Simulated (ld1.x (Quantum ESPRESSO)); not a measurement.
**PBE TM semilocal dataset for At (Z = 85), scalar-relativistic all-electron reference.**

```json
{
 "Element": "At",
 "Generator": "ld1.x (Quantum ESPRESSO) 7.5",
 "Type": "norm-conserving Troullier–Martins (semilocal form)",
 "Functional": "PBE",
 "Relativity": "scalar-relativistic",
 "Frozen core": "[Xe] 4f14 5d10",
 "Valence charge": "7",
 "Reference configuration": "6s1 6p6",
 "Partial waves": "6p (bound): rc 1.80 bohr; 6s (bound): rc 1.35 bohr",
 "Local potential": "the s channel",
 "Core correction": "none"
}
```

Poles of the logarithmic derivatives, all-electron (AE) and pseudo (PS). s: poles at 2.5 (AE) and 0.5, 4.4 (PS) Ry. p: poles at no energy (AE) and 3.6 (PS) Ry. Test radius 1.94 bohr.

- Cutoffs needed: 60 Ry and 180 Ry (the cutoffs (Ry, on a coarse ladder) from which the occupation-weighted sum of valence levels, in a spherical-Bessel basis at the reference potential, stays within 10 and 1 mRy of its value at 400 Ry)
- Ghost test: no extra level below or beside the all-electron valence levels (p, s tested); the semilocal form is local in each channel, so this says nothing of the separable form that plane-wave codes build from it (spherical-Bessel basis up to 400 Ry, 20 bohr box)
- Largest excitation error: +77 meV (all-electron minus pseudo) for 6s2 6p1, out of 7 test configurations

The run behind this took 6.2 s (wall time) on one thread (processor not recorded).
